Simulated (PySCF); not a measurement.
## A survey of ³¹P NMR shifts

In vacuum, one conformer, relativity neglected, one averaged value for each set of equivalent atoms. Shielding tensors at PBE0/pcSseg-1 (GIAO); geometry from GFN2-xTB; PySCF 2.14.

Shieldings were converted by a linear fit to measured shifts: ³¹P (scatter 18.1 ppm rms vs H3PO4, solution or neat liquid). A few per cent of atoms miss by over 2 rms, more outside the fitted compound classes.

Problem. Give the ³¹P shifts of `C#Cc1cc(CC)pc(F)p1`, `C=Cp1c([SiH3])cc(F)c1[SiH3]`.

Solution. 
| compound | environment | δ (ppm) |
| --- | --- | --- |
| [CH:1]#[C:2][c:3]1[cH:4][c:5]([CH2:6][CH3:7])[p:8][c:9]([F:10])[p:11]1 | P11: phosphorus bonded to 2 C, in a 6-membered ring | 183.2 |
| [CH:1]#[C:2][c:3]1[cH:4][c:5]([CH2:6][CH3:7])[p:8][c:9]([F:10])[p:11]1 | P8: phosphorus bonded to 2 C, in a 6-membered ring | 179.7 |
| C=Cp1c([SiH3])cc(F)c1[SiH3] | ring phosphorus | 41.2 |

Problem. Match the shifts 216.0, 131.0, 28.0, 8.0, -217.8, -253.1 ppm to `CC[P@@](=O)(O)c1ccoc1`, `C[P@@](=O)(CO)c1ccoc1`, `O=Cc1pcncc1[SiH3]`, `FC(F)(F)c1ocpc1Cl`, `F[Si@@H]([SiH2]P)c1ccccc1`, `CC(C)N(C)[SiH](P)P`.

Solution. 216.0: O=Cc1pcncc1[SiH3] (phosphorus bonded to 2 C, in a 6-membered ring); 131.0: FC(F)(F)c1ocpc1Cl (phosphorus bonded to 2 C, in a 5-membered ring); 28.0: CC[P@@](=O)(O)c1ccoc1 (phosphorus bonded to 2 C, 2 O); 8.0: C[P@@](=O)(CO)c1ccoc1 (phosphorus bonded to 3 C, O); -217.8: CC(C)N(C)[SiH](P)P (phosphorus bonded to Si, 2 H); -253.1: F[Si@@H]([SiH2]P)c1ccccc1 (phosphorus bonded to Si, 2 H).

Cost: 8 timed runs behind this (PBE0/pcSseg-1 NMR shielding; inputs of 11 to 23 atoms) needed 35 s to 2.4 min of wall time each (median 67 s), on one thread of various AMD EPYC, Arm Neoverse and Intel Xeon processors (where recorded). Some hosts were shared, so the times are rough.
